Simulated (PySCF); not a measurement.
A GIAO shielding run with PySCF 2.14 (density fitting, non-relativistic, gas phase) on `N[SiH2]C#CCF`, C$_{3}$H$_{6}$FNSi:

```
$ OMP_NUM_THREADS=1 python probes_run.py task.json out

{"job": {"kind": "nmr", "xc": "CAM-B3LYP", "basis": "pcSseg-1", "pop": false}, "charge": 0, "multiplicity": 1}
N      2.735994     0.135941     0.361172
Si     1.549252    -0.910293    -0.329510
C     -0.192144    -0.315287    -0.158335
C     -1.327158     0.107358    -0.016471
C     -2.690686     0.595588     0.144422
F     -2.737094     1.771665     0.846487
H      2.774578     0.229975     1.370639
H      2.905627     1.033592    -0.080323
H      1.632872    -2.232256     0.353357
H      1.832041    -1.040028    -1.786917
H     -3.148305     0.755665    -0.848043
H     -3.295008    -0.159380     0.677900
```

Hardware: 1 thread of an Arm Neoverse V1, shared host.

**Question.** How large is the calculation?

**Answer.** 54 electrons, 139 basis functions and 739 auxiliary functions.

**Question.** How long does it take, and how much memory does it need?

**Answer.** 15 s of wall time, with 14 SCF cycles and 6 response iterations; peak memory 0.72 GiB. Times on a shared host scatter by some tens of per cent.

**Question.** And these other runs on the same molecule and hardware: GIAO shielding at B3LYP/pcSseg-1; GIAO shielding at B97-D/pcSseg-1; GIAO shielding at BLYP/pcSseg-1; GIAO shielding at BP86/pcSseg-1; GIAO shielding at HF/pcSseg-1; GIAO shielding at KT2/pcSseg-1?

**Answer.** B3LYP/pcSseg-1: 139 functions, 11 s; B97-D/pcSseg-1: 139 functions, 16 s; BLYP/pcSseg-1: 139 functions, 16 s; BP86/pcSseg-1: 139 functions, 16 s; HF/pcSseg-1: 139 functions, 5.6 s; KT2/pcSseg-1: 139 functions, 16 s.
